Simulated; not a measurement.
The gradient vanishes at this geometry of SnH4 (point group D4h).

```xyz
5

Sn     0.0000     0.0000     0.0000
H      1.7889     0.0000     0.0000
H      0.0000     1.7889     0.0000
H     -1.7889     0.0000     0.0000
H      0.0000    -1.7889     0.0000
```
Charge 0, spin multiplicity 1.

Q: Minimum or saddle, according to frozen-core CCSD(T)/def2-TZVP with def2 ECPs, restricted as run?

A: First-order saddle, 2390i cm⁻¹. Harmonic wavenumbers (cm⁻¹): 2390i, 680, 858, 858, 1081, 1496, 1621, 1621, 1756. The lowest imaginary mode moves mainly H2, H3, H4, H5. Stepping along it and relaxing lowers the energy by 3.52 eV: the bonds are kept, in a shape that is tetrahedral (that point against this one: H–Sn 1.70 against 1.79 Å; sorted bond angles differing by up to 71°), and the point group is then Td (minimum). Frozen orbitals beyond the core potentials: 4.
